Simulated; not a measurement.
Species: Cl+. Configuration: [Ne] 3s2 3p4. Method: scalar-relativistic Kohn-Sham, LDA (Slater exchange, Perdew-Wang correlation), spin-polarised, spherical densities, point nucleus; open shells are filled with parallel spins first; computed with a radial shooting solver on a logarithmic mesh with Libxc functionals.

Local quantities along the radius. ELF = 1/(1 + alpha^2) is the electron localisation function; alpha = (tau - tau_W)/tau_unif compares the Pauli kinetic energy density with that of the uniform gas (summed over spins); r v_xc is r times the local exchange-correlation potential of spin up (hartree bohr). tau is taken from the large components.

r (bohr),ELF,alpha,r v_xc
0.005095,1.000,0.01185,-0.07157
0.006634,1.000,0.01261,-0.09147
0.008708,1.000,0.01379,-0.1172
0.01143,1.000,0.01558,-0.1489
0.015,1.000,0.01835,-0.1876
0.01969,0.999,0.02281,-0.2333
0.02564,0.999,0.03013,-0.2840
0.03366,0.998,0.04390,-0.3407
0.04418,0.995,0.07186,-0.3980
0.05799,0.982,0.1359,-0.4497
0.07612,0.917,0.3014,-0.4888
0.09991,0.644,0.7428,-0.5123
0.1301,0.298,1.534,-0.5324
0.1708,0.260,1.687,-0.5841
0.2241,0.533,0.9365,-0.6828
0.2942,0.793,0.5106,-0.7885
0.3862,0.861,0.4019,-0.8445
0.5028,0.778,0.5347,-0.8173
0.66,0.281,1.602,-0.7269
0.8663,0.116,2.754,-0.7145
1.137,0.621,0.7814,-0.8399
1.493,0.870,0.3859,-0.9293
1.944,0.838,0.4392,-0.8971
2.551,0.635,0.7587,-0.7470
3.348,0.222,1.871,-0.5285
4.395,0.021,6.896,-0.3083
5.769,0.001,41.90,-0.1403

On this mesh the ELF has minima near r = 0.15, 0.87 bohr, which separate the shells, and maxima near 0.39 (0.86), 1.5 (0.87).

Cost: the calculation behind this took 0.17 s (wall time) on one thread (processor not recorded).
